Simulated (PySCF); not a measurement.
Molecule: trimethyl phosphate (SMILES COP(=O)(OC)OC).

Bonds (- single, = double, # triple, : aromatic): C1-O2, O2-P3, P3=O4, P3-O5, O5-C6, P3-O7, O7-C8. C1 carries H9, H10, H11; C6 carries H12, H13, H14; C8 carries H15, H16, H17.

Geometry PBE0-D3(BJ)/def2-SVP throughout; GIAO in PySCF 2.14.0 with density-fitted response routines, gas phase, one conformer, non-relativistic; equivalent atoms averaged; functional PBE0.

Problem. How do the absolute shieldings σ depend on the basis set? (ppm; last column core-seconds on 1 thread of an Arm Neoverse V1, shared host)

Solution. 
```csv
basis set,functions,C1/C6/C8,O4,O2/O5/O7,P3,H9/H10/H11/H12/H13/H14/H15/H16/H17,core-s
STO-3G,53,188.8,286.7,385.3,564.8,30.64,5.7
6-31G,94,150.1,227.9,267.7,359.3,28.83,12
6-31G*,134,144.3,229.8,266.7,372.5,28.37,16
"6-311+G(2d,p)",278,134.5,206.7,251.4,297.2,27.87,47
```

Problem. Which nucleus moves most, in ppm?

Solution. P3 (phosphorus bonded to 4 O): from 297.2 ppm with 6-311+G(2d,p) to 564.8 ppm with STO-3G. The smallest spread is 2.78 ppm, at H9/H10/H11/H12/H13/H14/H15/H16/H17. Proton shifts span only some 12 ppm, so a few tenths of a ppm matter as much there as several ppm in carbon.

Problem. Taking the largest basis, 6-311+G(2d,p) (278 functions), as the yardstick, rank the others by their worst heavy-atom deviation.

Solution. 6-31G 62.0 ppm (94 functions), 6-31G* 75.3 ppm (134 functions), STO-3G 267.6 ppm (53 functions).

A small basis that lands close on one nucleus may do so by chance; judge by the trend and by all nuclei.
